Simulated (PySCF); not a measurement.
hydrogen iodide (HI), singlet, geometry from GFN2-xTB (all electrons, no relativity).

The PySCF input:
```python
from pyscf import gto, scf, dft

mol = gto.M(
    atom='''
I    -0.000000   -0.000000   -0.029099
H     0.000000    0.000000    1.542226
''',
    basis='sto-3g',
    charge=0,
    spin=0,
    verbose=4,
    symmetry=True,
)

mf = dft.RKS(mol)
mf.xc = 'camb3lyp'
mf.kernel()
mf.analyze()
```

Q: What does this run give for the total energy, number of basis functions, HOMO-LUMO gap, HOMO energy?

A: 
```
Quantity                          Result
-------------------------  -------------
total energy               -6853.6422 Eh
number of basis functions             28
HOMO-LUMO gap                   12.85 eV
HOMO energy                     -6.76 eV
```
